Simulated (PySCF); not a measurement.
## Levels of Db⁴⁺ from EOM-EA-GCCSD

Reference: closed-shell Db⁵⁺, [Rn] 5f14; one electron is added. Calculated with PySCF 2.14, two-component X2C-1e with screened spin-orbit coupling, dyall-v2z with one added diffuse shell each of s, p, d, f type (27s24p17d13f, 275 functions); frozen [Xe] 4f14 5d10; the 232 highest virtual spinors dropped; of the others 108 kept and the rest restored at second order. No Breit or QED terms. Binding energies in eV.

```json
{"level": "6d3/2", "Koopmans": "43.338", "second order": "44.560", "EOM-CCSD": "44.398"}
{"level": "6d5/2", "Koopmans": "41.940", "second order": "42.874", "EOM-CCSD": "42.752"}
{"level": "7s1/2", "Koopmans": "41.487", "second order": "42.586", "EOM-CCSD": "42.507"}
{"level": "7p1/2", "Koopmans": "34.335", "second order": "35.308", "EOM-CCSD": "35.264"}
{"level": "7p3/2", "Koopmans": "30.514", "second order": "31.195", "EOM-CCSD": "31.162"}
{"level": "8s1/2", "Koopmans": "21.965", "second order": "22.252", "EOM-CCSD": "22.234"}
{"level": "7d3/2", "Koopmans": "21.766", "second order": "22.139", "EOM-CCSD": "22.109"}
{"level": "7d5/2", "Koopmans": "21.298", "second order": "21.634", "EOM-CCSD": "21.611"}
```

Electric-dipole lines between these computed levels:

| lower | upper | ΔE (eV) | vacuum wavelength (nm) |
| --- | --- | --- | --- |
| 6d3/2 | 7p1/2 | 9.134 | 135.7 |
| 6d3/2 | 7p3/2 | 13.236 | 93.67 |
| 6d5/2 | 7p3/2 | 11.590 | 107.0 |
| 7s1/2 | 7p1/2 | 7.243 | 171.2 |
| 7s1/2 | 7p3/2 | 11.345 | 109.3 |
| 7p1/2 | 8s1/2 | 13.029 | 95.16 |
| 7p1/2 | 7d3/2 | 13.154 | 94.25 |
| 7p3/2 | 8s1/2 | 8.927 | 138.9 |
| 7p3/2 | 7d3/2 | 9.052 | 137.0 |
| 7p3/2 | 7d5/2 | 9.551 | 129.8 |

For comparison, the ionisation energy of Db⁴⁺ is 43 ± 1.9 eV (theoretical estimate listed by NIST; NIST Atomic Spectra Database, ionization energies).

The highest levels are limited by the diffuse functions of the basis.

The PySCF run behind this needed 82 s on 8 threads of Arm Neoverse V1. The host was shared, so the time is rough. Work shared with other runs, such as the integrals, isn't counted.
